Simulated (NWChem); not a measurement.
|  | SMILES | formula | geometry optimised at |
|---|---|---|---|
| A | [S]=[Hf]([OH])[F] | HfHSOF | PBE0/def2-SVP |
| B | F[Si](F)(C)[SiH3] | CH6F2Si2 | PBE0/def2-SVP |
| C | CO[BH][GeH3] | CH7BGeO | PBE0/def2-SVP |
| D | [OH][Bi]([OH])[TeH] | BiH3TeO2 | PBE0/def2-SVP |

Task: Rank by vertical ionisation energy (ΔSCF), lowest first, as NWChem gives it at PBE/def2-SVP; def2 core potentials past Kr. Flexible species stand in one conformer each, which need not be the lowest.

Result: D (8.27 eV), A (8.95 eV), C (9.45 eV), B (9.98 eV)
